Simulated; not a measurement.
Reactions of C₃H₇FGe (`C=[C](C)[GeH2][F]`).

Computed with an electronic-structure code on PBE0-D4/def2-TZVP structures; ΔE is electronic, products minus reactants. CCSD(T)/CBS adds triple-zeta CCSD(T) − MP2 to the extrapolated MP2 energy (def2 sets, frozen cores). This one scheme is used for every species, atoms too. Open shells (•) are unrestricted, without spin–orbit coupling. Spin–orbit coupling would lower the free atoms: a little for C, F; clearly for Ge. For Ge outer-core shells are correlated without core-valence functions, so the limit isn't a true one: a few kJ/mol of doubt a bond, and 10 to 20 or more in all where bonds break to atoms. Scalar relativity is left out up to krypton. Each species was taken in one conformer, which may not be the lowest.

(1) Order these by ΔE at CCSD(T)/CBS, lowest first. (Best estimate.)
A. `C=[C](C)[GeH2][F]` + `[OH][GeH3]` → `[F][GeH2][O][GeH3]` + `C=CC`
B. `C=[C](C)[GeH2][F]` → 3 C• + F• + Ge• + 7 H•
C. `C=[C](C)[GeH2][F]` → `C=CC` + `[F][GeH]`
D. `C=[C](C)[GeH2][F]` + `OC(F)(F)F` → `[F][GeH2][O]C(F)(F)F` + `C=CC`
E. `C=[C](C)[GeH2][F]` + `N[SiH]([SiH3])Cl` → `N[SiH](Cl)[GeH2][F]` + `C=C(C)[SiH3]`
F. `C=[C](C)[GeH2][F]` → `C[C]1(F)[CH2][GeH2]1`
G. `C=[C](C)[GeH2][F]` → `C[CH](C)[Ge][F]`

Largest T1 diagnostic: 0.014, for `[F][GeH]`.

## Answers

(1) A (-61.7 kJ/mol), D (-45.9 kJ/mol), G (-27.2 kJ/mol), E (-11.2 kJ/mol), C (+109.5 kJ/mol), F (+184.4 kJ/mol), B (+4530.0 kJ/mol).

Wall times of runs on species here (3 to 12 atoms): PBE0-D4/def2-TZVP relaxation (12 runs), 2.2 to 60 s each on 2 to 4 threads, plus one NVIDIA H100 GPU for one of the runs; PBE0-D4/def2-TZVP vibrational analysis (8 runs), 11 s to 3.9 min each on 2 to 4 threads. They ran on various AMD EPYC, Arm Neoverse and Intel Xeon processors (where recorded). Some hosts and some GPUs were shared, and the program was a development build.
